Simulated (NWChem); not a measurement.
System: Al2H6O2; SMILES of its parts [OH][AlH2].[OH][AlH2]

NWChem input:

```
start job
memory heap 200 mb stack 900 mb global 1100 mb
geometry units angstroms noautoz
  Al     0.000000    -1.438062     0.000001
  Al     0.000000     1.438062     0.000000
  O      1.226078     0.000000     0.061884
  H      2.057983    -0.000000    -0.441479
  H     -0.179887    -2.200195     1.394161
  H      0.179887    -2.200196    -1.394159
  O     -1.226078     0.000000    -0.061884
  H     -2.057983     0.000000     0.441478
  H     -0.179887     2.200195     1.394161
  H      0.179887     2.200196    -1.394159
end
basis spherical
  Al library def2-svp
  O library def2-svp
  H library def2-svp
end
dft
  xc b3lyp
  iterations 150
  convergence energy 1d-9 density 1d-8 gradient 1d-7
  tolerances tight
end
task dft gradient
```

NWChem printed, in part:

```
             Northwest Computational Chemistry Package (NWChem) 7.3.0
             --------------------------------------------------------

 C1  symmetry detected

                             Geometry "geometry" -> ""
                             -------------------------

 Output coordinates in angstroms (scale by  1.889725989 to convert to a.u.)

  No.       Tag          Charge          X              Y              Z
 ---- ---------------- ---------- -------------- -------------- --------------
    1 Al                  13.0000     0.00000000    -1.43806200     0.00000021
    2 Al                  13.0000    -0.00000000     1.43806200     0.00000012
    3 O                    8.0000     1.22550226    -0.00000002     0.07239513
    4 H                    1.0000     2.06169306     0.00000014    -0.42381569
    5 H                    1.0000    -0.19183545    -2.20019544     1.39256616
    6 H                    1.0000     0.19183545    -2.20019556    -1.39256622
    7 O                    8.0000    -1.22550226     0.00000002    -0.07239580
    8 H                    1.0000    -2.06169305    -0.00000014     0.42381402
    9 H                    1.0000    -0.19183547     2.20019456     1.39256755
   10 H                    1.0000     0.19183543     2.20019644    -1.39256483

 Effective nuclear repulsion energy (a.u.)     221.6066309310

                                 NWChem DFT Module
                                 -----------------

 Summary of "ao basis" -> "ao basis" (spherical)
 ------------------------------------------------------------------------------
       Tag                 Description            Shells   Functions and Types
 ---------------- ------------------------------  ------  ---------------------
 Al                         def2-svp                 8       18   4s3p1d
 O                          def2-svp                 6       14   3s2p1d
 H                          def2-svp                 3        5   2s1p

  itol2e modified to match energy
  convergence criterion.
  tol_rho modified to match energy
  convergence criterion.

            General Information
            -------------------
          SCF calculation type: DFT
          Wavefunction type:  closed shell.
          No. of atoms     :    10
          No. of electrons :    48
           Alpha electrons :    24
            Beta electrons :    24
          Charge           :     0
          Spin multiplicity:     1
          Use of symmetry is: off; symmetry adaption is: off
          Maximum number of iterations: 150
          AO basis - number of functions:    94
                     number of shells:    46
          Convergence on energy requested:  1.00D-09
          Convergence on density requested:  1.00D-08
          Convergence on gradient requested:  1.00D-07

              XC Information
              --------------
                         B3LYP Method XC Potential
                     Hartree-Fock (Exact) Exchange  0.200
                        Slater Exchange Functional  0.800 local
                    Becke 1988 Exchange Functional  0.720 non-local
              Lee-Yang-Parr Correlation Functional  0.810
                  VWN I RPA Correlation Functional  0.190 local

             Grid Information
             ----------------
          Grid used for XC integration:  medium
          Radial quadrature: Mura-Knowles
          Angular quadrature: Lebedev.
          Tag              B.-S. Rad. Rad. Pts. Rad. Cut. Ang. Pts.
          ---              ---------- --------- --------- ---------
          Al                  1.25       88          11.0       590
          O                   0.60       49          10.0       434
          H                   0.35       45          12.0       434
          Grid pruning is: on
          Number of quadrature shells:   544
          Spatial weights used:  Erf1

      Superposition of Atomic Density Guess
      -------------------------------------

 Sum of atomic energies:        -635.96081621

      Non-variational initial energy
      ------------------------------

 Total energy =    -636.969080
 1-e energy   =   -1322.984543
 2-e energy   =     464.408832
 HOMO         =      -0.347775
 LUMO         =       0.018669

   convergence    iter        energy       DeltaE   RMS-Dens  Diis-err
 ---------------- ----- ----------------- --------- --------- ---------
 d= 0,ls=0.0,diis     1   -638.7809414219 -8.60D+02  1.16D-02  6.13D-01
 d= 0,ls=0.0,diis     2   -638.7469533259  3.40D-02  6.65D-03  1.10D+00
 d= 0,ls=0.0,diis     3   -638.8485535169 -1.02D-01  8.60D-04  1.94D-02
 d= 0,ls=0.0,diis     4   -638.8503724884 -1.82D-03  1.09D-04  2.49D-04
 d= 0,ls=0.0,diis     5   -638.8503965712 -2.41D-05  2.86D-05  4.39D-06
 d= 0,ls=0.0,diis     6   -638.8503971732 -6.02D-07  6.32D-06  2.45D-07
 d= 0,ls=0.0,diis     7   -638.8503972086 -3.54D-08  4.81D-07  9.94D-10
 d= 0,ls=0.0,diis     8   -638.8503972088 -1.84D-10  6.14D-08  2.37D-11
 d= 0,ls=0.0,diis     9   -638.8503972087  7.73D-12  1.06D-08  3.16D-13
 d= 0,ls=0.0,diis    10   -638.8503972087 -2.27D-13  2.28D-09  1.16D-13

         Total DFT energy =     -638.850397208746
      One electron energy =    -1326.297689293425
           Coulomb energy =      522.703494881387
    Exchange-Corr. energy =      -56.862833727743
 Nuclear repulsion energy =      221.606630931035

 Numeric. integr. density =       48.000012627137

                       DFT Final Molecular Orbital Analysis
                       ------------------------------------

 Vector   22  Occ=2.000000D+00  E=-3.287484D-01
              MO Center=  2.2D-07,  3.3D-11, -9.1D-07, r^2= 5.9D+00
   Bfn.  Coefficient  Atom+Function         Bfn.  Coefficient  Atom+Function
  ----- ------------  ---------------      ----- ------------  ---------------
    41      0.233683   3 O  py               70      0.233683   7 O  py
     3      0.211383   1 Al s                21     -0.211383   2 Al s
    56      0.184322   5 H  s                61      0.184322   6 H  s
    85     -0.184322   9 H  s                90     -0.184323  10 H  s
    44      0.172754   3 O  py               73      0.172754   7 O  py

 Vector   23  Occ=2.000000D+00  E=-2.909109D-01
              MO Center= -2.1D-07, -5.3D-11,  2.0D-06, r^2= 6.8D+00
   Bfn.  Coefficient  Atom+Function         Bfn.  Coefficient  Atom+Function
  ----- ------------  ---------------      ----- ------------  ---------------
    56      0.232322   5 H  s                61     -0.232322   6 H  s
    85     -0.232322   9 H  s                90      0.232322  10 H  s
    10      0.179828   1 Al pz               28     -0.179828   2 Al pz
    13      0.160988   1 Al pz               31     -0.160988   2 Al pz
    57      0.139472   5 H  s                62     -0.139472   6 H  s

 Vector   24  Occ=2.000000D+00  E=-2.790733D-01
              MO Center= -2.3D-07,  4.5D-11,  1.4D-06, r^2= 6.5D+00
   Bfn.  Coefficient  Atom+Function         Bfn.  Coefficient  Atom+Function
  ----- ------------  ---------------      ----- ------------  ---------------
    56      0.223256   5 H  s                61     -0.223256   6 H  s
    85      0.223256   9 H  s                90     -0.223256  10 H  s
    57      0.198542   5 H  s                62     -0.198543   6 H  s
    86      0.198543   9 H  s                91     -0.198542  10 H  s
    42     -0.165392   3 O  pz               71     -0.165392   7 O  pz

 Vector   25  Occ=0.000000D+00  E=-1.844044D-02
              MO Center=  1.3D-06,  1.9D-11, -1.4D-07, r^2= 7.1D+00
   Bfn.  Coefficient  Atom+Function         Bfn.  Coefficient  Atom+Function
  ----- ------------  ---------------      ----- ------------  ---------------
    11      0.586979   1 Al px               29      0.586979   2 Al px
    39     -0.406677   3 O  s                68      0.406676   7 O  s
     8      0.166565   1 Al px               26      0.166565   2 Al px
    52      0.124709   4 H  s                81     -0.124708   8 H  s
    38     -0.114599   3 O  s                67      0.114598   7 O  s

 Vector   26  Occ=0.000000D+00  E= 1.135945D-02
              MO Center=  1.2D-06,  2.5D-15, -1.1D-06, r^2= 6.4D+00
   Bfn.  Coefficient  Atom+Function         Bfn.  Coefficient  Atom+Function
  ----- ------------  ---------------      ----- ------------  ---------------
    39      0.646376   3 O  s                68      0.646376   7 O  s
    52     -0.557298   4 H  s                81     -0.557296   8 H  s
    12     -0.321313   1 Al py               30      0.321313   2 Al py
     4     -0.315772   1 Al s                22     -0.315772   2 Al s
    38      0.167597   3 O  s                67      0.167597   7 O  s

[...]

                         DFT ENERGY GRADIENTS

    atom               coordinates                        gradient
                 x          y          z           x          y          z
   1 Al      0.000000  -2.717543   0.000000   -0.000000  -0.000343   0.000000
   2 Al     -0.000000   2.717543   0.000000    0.000000   0.000343  -0.000000
   3 O       2.315863  -0.000000   0.136807   -0.001848  -0.000000   0.004668
   4 H       3.896035   0.000000  -0.800896    0.005873   0.000000  -0.004119
   5 H      -0.362516  -4.157767   2.631568   -0.000529  -0.001565   0.003444
   6 H       0.362516  -4.157767  -2.631569    0.000529  -0.001565  -0.003444
   7 O      -2.315863   0.000000  -0.136808    0.001848   0.000000  -0.004667
   8 H      -3.896035  -0.000000   0.800892   -0.005872  -0.000000   0.004118
   9 H      -0.362516   4.157765   2.631571   -0.000529   0.001565   0.003444
  10 H       0.362516   4.157768  -2.631566    0.000529   0.001565  -0.003444
```

Level: B3LYP/def2-SVP. All runs use the structure optimised with PBE-D3(BJ)/def2-SVP. B3LYP is NWChem's, with the RPA form of VWN correlation.
